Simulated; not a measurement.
Reactions of `CC[Se][SiH2]C`.

Program: an electronic-structure code. Geometries: PBE0-D4/def2-TZVP. ΔE: electronic, gas phase. CCSD(T)/CBS is the MP2 limit (def2-TZVPP, def2-QZVPP) plus CCSD(T) − MP2 in def2-TZVPP, frozen cores. This one scheme is used for every species. For Mg, Se outer-core shells are correlated without core-valence functions, which leaves a few kJ/mol of doubt a bond. Scalar relativity is left out up to krypton. One conformer a species, not always the lowest.

| reaction | CCSD/CBS(def2) (kJ/mol) | CCSD(T)/CBS(def2) (kJ/mol) |
| --- | --- | --- |
| `CC[Se][SiH2]C` + `FCS` → `CSCF` + `CC[Se][SiH3]` | 47 | 47 |
| `CC[Se][SiH2]C` + ethanol → `CCO[SiH2]C` + `CC[SeH]` | -32 | -29 |
| `CC[Se][SiH2]C` + `[NH2][Mg][OH]` → `C[O][Mg][NH2]` + `CC[Se][SiH3]` | 103 | 105 |
| `CC[Se][SiH2]C` + `B[SeH]` → `B[Se][SiH2]C` + `CC[SeH]` | 2 | 3 |
| `CC[Se][SiH2]C` + `N=C(F)F` → `CN=C(F)F` + `C[SiH2][Se]C` | 30 | 30 |
| `CC[Se][SiH2]C` + `C[Se][BH][AlH2]` → `C[SiH2][Se][Se]C` + `CC[BH][AlH2]` | 49 | 54 |
| `CC[Se][SiH2]C` + `NB(O)F` → `C[SiH2]OB(N)F` + `CC[SeH]` | -44 | -40 |
| `CC[Se][SiH2]C` + `C[B]1[O][AlH]1` → `C[SiH2][B]1[O][AlH]1` + `CC[Se]C` | 132 | 130 |
| `CC[Se][SiH2]C` + CH₄ → `CC[Se]C` + `C[SiH3]` | 113 | 115 |
| `CC[Se][SiH2]C` + `O=C[SeH]` → `C[SiH2][Se]C=O` + `CC[SeH]` | -1 | -1 |

Largest T1 diagnostic: 0.016, for `C[SiH2][B]1[O][AlH]1`.

Wall-clock times of runs on species here (5 to 15 atoms): PBE0-D4/def2-TZVPP single point (26 runs), 0.25 to 8.5 s each on 2 to 4 threads, plus one NVIDIA H100 GPU for 4 of the runs; CCSD(T)/def2-QZVPP single point (2 runs), 4.8 s to 3.2 min each on 2 threads. They ran on various AMD EPYC, Arm Neoverse and Intel Xeon processors (where recorded). Some hosts and some GPUs were shared with other jobs. The program was a development build.
